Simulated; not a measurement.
Reaction (formal exchange of groups at the Si–H bond): `[SiH3]CI` + `ClC(Cl)C(Cl)(Cl)Cl` → `Cl[SiH2]CI` + `ClCC(Cl)(Cl)Cl`

Isolated molecules relaxed with PBE0-D4/def2-TZVP; ΔE leaves out vibrations. CCSD(T)/CBS adds triple-zeta CCSD(T) − MP2 to the extrapolated MP2 energy (def2 sets, frozen cores). DFT in def2-TZVPP. B3LYP here is the variant with VWN-RPA as its local correlation; programs differ in this. Elements past krypton have def2 core potentials. For I outer-core shells are correlated without core-valence functions, which leaves a few kJ/mol of doubt a bond. Each species was taken in one conformer, which may not be the lowest.

CCSD(T)/CBS gives -43.7 kcal/mol.

Another level gave -44.9 kcal/mol. Which?
A. PBE/def2-TZVPP
B. CCSD(T)/def2-TZVPP
C. HF/def2-TZVPP
D. B3LYP/def2-TZVPP

D. B3LYP -44.9, HF/def2-TZVPP -49.3, CCSD(T)/def2-TZVPP -43.4, PBE -42.4 kcal/mol.

Largest T1 diagnostic among the species: 0.010.

The D4 term adds +1.2 kcal/mol with B3LYP and +0.6 kcal/mol with PBE0; it sums over pairs of atoms, weighted by their polarisabilities, and B3LYP, whose exchange is more repulsive, gets the larger term. In def2-TZVPP, CCSD(T) changes the Hartree–Fock value by +5.9 kcal/mol (the triples alone add +1.2 kcal/mol) and MP2 changes it by +5.8 kcal/mol. From PBE to PBE0 (25 % exact exchange), in def2-TZVPP and without D4, ΔE moves by −2.0 kcal/mol.

CCSD(T)/CBS has its own doubt, a few kJ/mol and more with outer-core shells, so smaller differences from it don't rank the levels.

Wall times of runs on species here (8 atoms): PBE0-D4/def2-TZVPP single point (4 runs), 2.1 to 6.5 s each on 2 to 4 threads, plus one NVIDIA H100 GPU for one of the runs; PBE0-D4/def2-TZVP vibrational analysis (3 runs), 56 s to 3.3 min each on 2 to 4 threads, plus one NVIDIA H100 GPU for one of the runs. They ran on various AMD EPYC, Arm Neoverse and Intel Xeon processors. The hosts and some GPUs were shared, and the program was a development build.
